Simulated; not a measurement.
The numbers below are computed, except where a source is named.
Orbital eigenvalues (eV) of the radium ion Ra71+, [Ne] 3s2 3p5, at several levels of relativity; Dirac values are averaged over j with weights 2j + 1. Spin-unpolarised spherical Kohn-Sham, PBEsol, point nucleus unless stated (finite: rms radius 5.7211 fm), a radial shooting solver on a logarithmic mesh with Libxc functionals. A level marked "c x" has the speed of light scaled by that factor and shares open shells by 2j + 1; other Dirac levels either fill j = l - 1/2 first or share by 2j + 1.

[
 {"shell": "1s", "non-rel.": "-97491", "scalar-rel., finite nucleus": "-110190", "Dirac, 2j+1 shares": "-110130", "Dirac, c x 10": "-97590", "change of magnitude, last against first (%)": "+0.10"},
 {"shell": "2s", "non-rel.": "-21438", "scalar-rel., finite nucleus": "-25052", "Dirac, 2j+1 shares": "-25027", "Dirac, c x 10": "-21466", "change of magnitude, last against first (%)": "+0.13"},
 {"shell": "2p", "non-rel.": "-20970", "scalar-rel., finite nucleus": "-22077", "Dirac, 2j+1 shares": "-22293", "Dirac, c x 10": "-20981", "change of magnitude, last against first (%)": "+0.05"},
 {"shell": "3s", "non-rel.": "-8796.7", "scalar-rel., finite nucleus": "-9907.1", "Dirac, 2j+1 shares": "-9901.0", "Dirac, c x 10": "-8805.5", "change of magnitude, last against first (%)": "+0.10"},
 {"shell": "3p", "non-rel.": "-8612.3", "scalar-rel., finite nucleus": "-9047.8", "Dirac, 2j+1 shares": "-9103.4", "Dirac, c x 10": "-8616.5", "change of magnitude, last against first (%)": "+0.05"}
]

Time and hardware: 4 timed runs behind this needed 0.06 to 0.08 s of wall time each, on one thread (processor not recorded).
